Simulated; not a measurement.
Basis sets compared for fac-CrBr3(THF)3 (C12H24Br3CrO3). Total charge 0; quartet. Geometry PBE-D4/def2-SVP. The program on 2 threads of AMD EPYC 7R13 on a shared host and a share (18 GiB) of an NVIDIA H100 80GB HBM3; times are rough, and most runs start from earlier orbitals.

```xyz
43

Br    3.010    1.484   -0.892
Br    2.716   -0.479    2.110
Br    2.552   -2.077   -1.111
C    -0.870   -0.865    1.935
C    -1.479   -2.062    2.654
C    -0.299   -3.042    2.651
C     0.295   -2.838    1.263
C    -0.852   -1.098   -1.822
C    -1.271   -1.037   -3.285
C     0.077   -0.783   -3.970
C     0.746    0.207   -3.024
C    -0.442    2.243   -0.141
C    -0.731    3.548    0.588
C     0.595    3.778    1.323
C     0.964    2.373    1.784
Cr    1.519   -0.197    0.020
O    -0.002   -1.441    0.919
O     0.205   -0.106   -1.694
O     0.378    1.473    0.782
H    -1.602   -0.209    1.426
H    -0.246   -0.254    2.621
H    -1.837   -1.799    3.669
H    -2.337   -2.473    2.082
H     0.444   -2.748    3.420
H    -0.594   -4.094    2.832
H     1.391   -2.975    1.213
H    -0.185   -3.475    0.490
H    -1.651   -0.840   -1.100
H    -0.430   -2.092   -1.561
H    -1.768   -1.971   -3.614
H    -1.971   -0.193   -3.462
H     0.671   -1.720   -4.006
H    -0.014   -0.385   -4.999
H     1.847    0.116   -2.973
H     0.480    1.263   -3.245
H    -1.339    1.641   -0.385
H     0.145    2.417   -1.068
H    -0.999    4.365   -0.111
H    -1.567    3.423    1.308
H     1.365    4.151    0.617
H     0.519    4.490    2.167
H     2.051    2.177    1.822
H     0.514    2.107    2.765
```

Single mean-field runs in def2-SVP, def2-TZVP are fitted with def2-universal-jkfit. Another isomer (quartet) lies 0.16 eV lower at PBE0-D4/def2-TZVP; other spin states weren't run for this one.

Binding counts from free atoms (Br doublet, C triplet, Cr septet, O triplet, H doublet) in the same basis, without a counterpoise term.

| level | functions | energy (Eh) | HOMO (eV) | LUMO (eV) | binding per atom (eV) | wall time |
| --- | --- | --- | --- | --- | --- | --- |
| PBE-D4/def2-SVP | 457 | -9460.7279 | -4.77 | -2.87 | 4.26 | 5.5 s |
| PBE0-D4/def2-SVP | 457 | -9461.0914 | -6.39 | -2.21 | 4.18 | 9 s |

(1) Estimate the rows for PBE-D4/def2-TZVP (with forces), PBE0-D4/def2-TZVP.

Answers

(1) 
```csv
level,functions,energy (Eh),HOMO (eV),LUMO (eV),binding per atom (eV),wall time
PBE-D4/def2-TZVP (with forces),798,-9462.5675,-4.88,-2.96,4.20,12 s
PBE0-D4/def2-TZVP,798,-9462.9170,-6.55,-2.16,4.12,13 s
```
